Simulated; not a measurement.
Relaxation of In(Me)2(Et) (ligands placed rigidly round In1: T-shaped). Method: PBE/def2-TZVP with def2 ECPs, restricted.

Input:
```yaml
crystal:
  periodic: [false, false, false]
  atoms:
    - { symbol: In, position_ang: [-1.2039, -0.0045, 0.3548] }
    - { symbol: C, position_ang: [-1.2039, -0.0045, 2.6064] }
    - { symbol: H, position_ang: [-0.8647, -0.9683, 2.985] }
    - { symbol: H, position_ang: [-2.2099, 0.1892, 2.9765] }
    - { symbol: H, position_ang: [-0.5358, 0.7697, 2.9832] }
    - { symbol: C, position_ang: [-1.2039, -0.0045, -1.8976] }
    - { symbol: H, position_ang: [-1.8204, -0.8193, -2.276] }
    - { symbol: H, position_ang: [-0.1868, -0.1247, -2.2691] }
    - { symbol: H, position_ang: [-1.6001, 0.9392, -2.2712] }
    - { symbol: C, position_ang: [1.0667, -0.0045, 0.3548] }
    - { symbol: C, position_ang: [1.6251, 0.0093, -1.0643] }
    - { symbol: H, position_ang: [1.4143, -0.8907, 0.893] }
    - { symbol: H, position_ang: [1.421, 0.8743, 0.9026] }
    - { symbol: H, position_ang: [1.2695, 0.8845, -1.6114] }
    - { symbol: H, position_ang: [1.315, -0.8824, -1.6117] }
    - { symbol: H, position_ang: [2.7178, 0.0373, -1.0551] }
basis:
  gaussian: { orbitals: def2-TZVP }
hamiltonian:
  xc: pbe
magnetization:
  spin_polarized: false
relax:
  f_tol: 0.004
  max_steps: 150
  escape_saddle: false
```

Output:

```
[...]
these checks for a lower state are left out or cut short: starts, cluster_reference, orbital_swaps, neighbouring_geometries, increment
integrals: 0.19 GiB planned
1592 factors; their error is unknown
mean field: 1.22 GiB planned
mean field -9496.32320497 eV, -348.9834409436 hartree, gradient 1.9e-5 eV, S^2 0.000000; 0 other end points of the search recorded, 0 dependent functions left out
the calculation of the forces begins
reference -9496.32326249 eV, -348.9834430575 hartree; 28, 28 occupied and 212, 212 virtual orbitals, 1592 factors
relax step  20: F+E_penalty+E_count = -9496.32320497 eV  Δ(F+E_penalty+E_count) = -3.247e-5 eV  max|allowed force component| = 2.683e-2 eV/Å  Δτ_max = 0.0405 Å  (30 SCF iters, accepted)
these checks for a lower state are left out or cut short: starts, cluster_reference, orbital_swaps, neighbouring_geometries, increment
integrals: 0.19 GiB planned
1592 factors; their error is unknown
mean field: 1.22 GiB planned
mean field evaluation 160: about -9496.3228 eV, gradient 5.3e-1 eV
mean field -9496.32322487 eV, -348.9834416750 hartree, gradient 1.9e-5 eV, S^2 0.000000; 0 other end points of the search recorded, 0 dependent functions left out
the calculation of the forces begins
reference -9496.32328239 eV, -348.9834437889 hartree; 28, 28 occupied and 212, 212 virtual orbitals, 1592 factors
relax step  21: F+E_penalty+E_count = -9496.32322487 eV  Δ(F+E_penalty+E_count) = -1.990e-5 eV  max|allowed force component| = 2.113e-2 eV/Å  Δτ_max = 0.0100 Å  (32 SCF iters, accepted)
these checks for a lower state are left out or cut short: starts, cluster_reference, orbital_swaps, neighbouring_geometries, increment
integrals: 0.19 GiB planned
1592 factors; their error is unknown
mean field: 1.22 GiB planned
mean field -9496.32325537 eV, -348.9834427957 hartree, gradient 1.9e-5 eV, S^2 0.000000; 0 other end points of the search recorded, 0 dependent functions left out
the calculation of the forces begins
reference -9496.32331288 eV, -348.9834449094 hartree; 28, 28 occupied and 212, 212 virtual orbitals, 1592 factors
relax step  22: F+E_penalty+E_count = -9496.32325537 eV  Δ(F+E_penalty+E_count) = -3.049e-5 eV  max|allowed force component| = 1.185e-2 eV/Å  Δτ_max = 0.0023 Å  (33 SCF iters, accepted)
these checks for a lower state are left out or cut short: starts, cluster_reference, orbital_swaps, neighbouring_geometries, increment
integrals: 0.19 GiB planned
1592 factors; their error is unknown
mean field: 1.22 GiB planned
mean field -9496.32326960 eV, -348.9834433188 hartree, gradient 1.9e-5 eV, S^2 0.000000; 0 other end points of the search recorded, 0 dependent functions left out
the calculation of the forces begins
reference -9496.32332711 eV, -348.9834454323 hartree; 28, 28 occupied and 212, 212 virtual orbitals, 1592 factors
relax step  23: F+E_penalty+E_count = -9496.32326960 eV  Δ(F+E_penalty+E_count) = -1.423e-5 eV  max|allowed force component| = 4.453e-4 eV/Å  Δτ_max = 0.0048 Å  (33 SCF iters, accepted)
these checks for a lower state are left out or cut short: starts, cluster_reference, orbital_swaps, neighbouring_geometries, increment
integrals: 0.19 GiB planned
1592 factors; their error is unknown
mean field: 1.22 GiB planned
mean field -9496.32329834 eV, -348.9834443749 hartree, gradient 1.9e-5 eV, S^2 0.000000; 0 other end points of the search recorded, 0 dependent functions left out
the calculation of the forces begins
reference -9496.32335585 eV, -348.9834464884 hartree; 28, 28 occupied and 212, 212 virtual orbitals, 1592 factors
relax step  24: F+E_penalty+E_count = -9496.32329834 eV  Δ(F+E_penalty+E_count) = -2.874e-5 eV  max|allowed force component| = 6.504e-3 eV/Å  Δτ_max = 0.0248 Å  (31 SCF iters, accepted)
these checks for a lower state are left out or cut short: starts, cluster_reference, orbital_swaps, neighbouring_geometries, increment
integrals: 0.19 GiB planned
1592 factors; their error is unknown
mean field: 1.22 GiB planned
mean field evaluation 192: about -9496.3231 eV, gradient 1.9e-5 eV
mean field -9496.32313780 eV, -348.9834384752 hartree, gradient 1.9e-5 eV, S^2 0.000000; 0 other end points of the search recorded, 0 dependent functions left out
the calculation of the forces begins
reference -9496.32319532 eV, -348.9834405891 hartree; 28, 28 occupied and 212, 212 virtual orbitals, 1592 factors
relax step  25: F+E_penalty+E_count = -9496.32313780 eV  Δ(F+E_penalty+E_count) = +1.605e-4 eV  max|allowed force component| = 7.182e-2 eV/Å  Δτ_max = 0.0620 Å  (30 SCF iters, rejected (line search))
these checks for a lower state are left out or cut short: starts, cluster_reference, orbital_swaps, neighbouring_geometries, increment
integrals: 0.19 GiB planned
1592 factors; their error is unknown
mean field: 1.22 GiB planned
mean field -9496.32332218 eV, -348.9834452510 hartree, gradient 1.9e-5 eV, S^2 0.000000; 0 other end points of the search recorded, 0 dependent functions left out
the calculation of the forces begins
reference -9496.32337969 eV, -348.9834473644 hartree; 28, 28 occupied and 212, 212 virtual orbitals, 1592 factors
relax step  26: F+E_penalty+E_count = -9496.32332218 eV  Δ(F+E_penalty+E_count) = -2.384e-5 eV  max|allowed force component| = 3.898e-3 eV/Å  Δτ_max = 0.0150 Å  (33 SCF iters, accepted)
these checks for a lower state are left out or cut short: starts, cluster_reference, orbital_swaps, neighbouring_geometries, increment
integrals: 0.19 GiB planned
1592 factors; their error is unknown
mean field: 1.22 GiB planned
mean field -9496.32284175 eV, -348.9834275954 hartree, gradient 1.8e-5 eV, S^2 0.000000; 0 other end points of the search recorded, 0 dependent functions left out
the calculation of the forces begins
reference -9496.32289927 eV, -348.9834297095 hartree; 28, 28 occupied and 212, 212 virtual orbitals, 1592 factors
relax step  27: F+E_penalty+E_count = -9496.32284175 eV  Δ(F+E_penalty+E_count) = +4.804e-4 eV  max|allowed force component| = 1.144e-1 eV/Å  Δτ_max = 0.0869 Å  (30 SCF iters, rejected (line search))
these checks for a lower state are left out or cut short: starts, cluster_reference, orbital_swaps, neighbouring_geometries, increment
integrals: 0.19 GiB planned
1592 factors; their error is unknown
mean field: 1.22 GiB planned
mean field -9496.32333814 eV, -348.9834458374 hartree, gradient 1.9e-5 eV, S^2 0.000000; 0 other end points of the search recorded, 0 dependent functions left out
the calculation of the forces begins
reference -9496.32339564 eV, -348.9834479507 hartree; 28, 28 occupied and 212, 212 virtual orbitals, 1592 factors
relax step  28: F+E_penalty+E_count = -9496.32333814 eV  Δ(F+E_penalty+E_count) = -1.596e-5 eV  max|allowed force component| = 2.307e-3 eV/Å  Δτ_max = 0.0100 Å  (32 SCF iters, accepted)
integrals: 0.19 GiB planned
1592 factors; their error is unknown
mean field: 1.22 GiB planned
mean field evaluation 224: about -9494.4494 eV, gradient 2.8e1 eV
mean field -9496.32333814 eV, -348.9834458374 hartree, gradient 1.9e-5 eV, S^2 0.000000; 1 other end points of the search recorded, 0 dependent functions left out
the calculation of the forces begins
reference -9496.32339564 eV, -348.9834479507 hartree; 28, 28 occupied and 212, 212 virtual orbitals, 1592 factors
Total energy: -9496.32339564 eV, -348.9834479507 hartree
Atom 0 at    -0.561194     0.010061     0.357283 Å, force    -0.000978    -0.000026     0.000454 eV/Å
Atom 1 at    -1.587742     0.012002     2.290788 Å, force     0.001803    -0.000187    -0.002307 eV/Å
Atom 2 at    -1.579355    -1.006920     2.705886 Å, force    -0.000676    -0.000190     0.000437 eV/Å
Atom 3 at    -2.631789     0.334177     2.186975 Å, force    -0.000325     0.000546     0.000184 eV/Å
Atom 4 at    -1.073841     0.669781     3.004645 Å, force    -0.000054    -0.000196     0.001461 eV/Å
Atom 5 at    -1.743584    -0.021849    -1.484714 Å, force    -0.000570    -0.000310    -0.000647 eV/Å
Atom 6 at    -2.414266    -0.893068    -1.481267 Å, force     0.001165     0.001569     0.000030 eV/Å
Atom 7 at    -1.108001    -0.063793    -2.378190 Å, force    -0.001017    -0.000083     0.000395 eV/Å
Atom 8 at    -2.370273     0.880375    -1.535688 Å, force     0.000950    -0.001452    -0.000071 eV/Å
Atom 9 at     1.638481     0.026580     0.275380 Å, force    -0.000357     0.000040     0.001190 eV/Å
Atom 10 at     2.248591    -0.002989    -1.127974 Å, force     0.000187    -0.000045    -0.000947 eV/Å
Atom 11 at     1.981457    -0.832729     0.874793 Å, force    -0.000049     0.000201    -0.000162 eV/Å
Atom 12 at     1.965100     0.921459     0.830357 Å, force     0.000017     0.000054    -0.000147 eV/Å
Atom 13 at     1.933896     0.862282    -1.731219 Å, force    -0.000070    -0.000039    -0.000004 eV/Å
Atom 14 at     1.950737    -0.903375    -1.686769 Å, force    -0.000011     0.000033     0.000098 eV/Å
Atom 15 at     3.351783     0.008104    -1.100385 Å, force    -0.000015     0.000085     0.000038 eV/Å
Dipole moment:     0.027229    -0.001234     0.021415 e Å
```

Vibrations at the relaxed geometry, end of the output:

```
Atom 9 at     1.638481     0.026580     0.275380 Å, force    -0.000515     0.000019     0.001230 eV/Å
Atom 10 at     2.248591    -0.002988    -1.127974 Å, force     0.000044    -0.000046    -0.000993 eV/Å
Atom 11 at     1.981457    -0.832729     0.874793 Å, force    -0.000008     0.000202    -0.000188 eV/Å
Atom 12 at     1.965100     0.921459     0.830357 Å, force     0.000050     0.000055    -0.000167 eV/Å
Atom 13 at     1.933896     0.862282    -1.731219 Å, force    -0.000050    -0.000007     0.000107 eV/Å
Atom 14 at     1.950737    -0.903375    -1.686770 Å, force    -0.000003     0.000012     0.000162 eV/Å
Atom 15 at     3.351783     0.008104    -1.100386 Å, force    -0.000009     0.000094     0.000032 eV/Å
Dipole moment:     0.027233    -0.001234     0.021418 e Å
Vibrations: -16.55 29.35 36.90 72.57 105.63 108.49 209.43 223.72 435.30 462.75 472.94 555.56 594.07 648.30 665.06 706.91 901.27 934.86 1006.53 1133.84 1138.39 1148.69 1212.08 1360.94 1402.06 1403.09 1403.81 1406.31 1408.76 1444.15 1452.23 2942.89 2960.26 2973.32 2974.43 2994.16 3000.61 3025.32 3053.04 3054.44 3073.40 3074.01 cm⁻¹, zero-point energy 3.546561 eV
```

Outcome: the intended bonds are there, in a shape that is trigonal planar; not proven a minimum (one small imaginary mode left: 17i cm⁻¹). Bonds are judged by distance (1.2 times the sum of covalent radii, 1.32 for bridging hydrogen, 1.5 where pieces are held stiffly; atoms across a flat four-ring of two O, N, S or halogen bridges, and doubly bridged s-block atoms, are not joined).
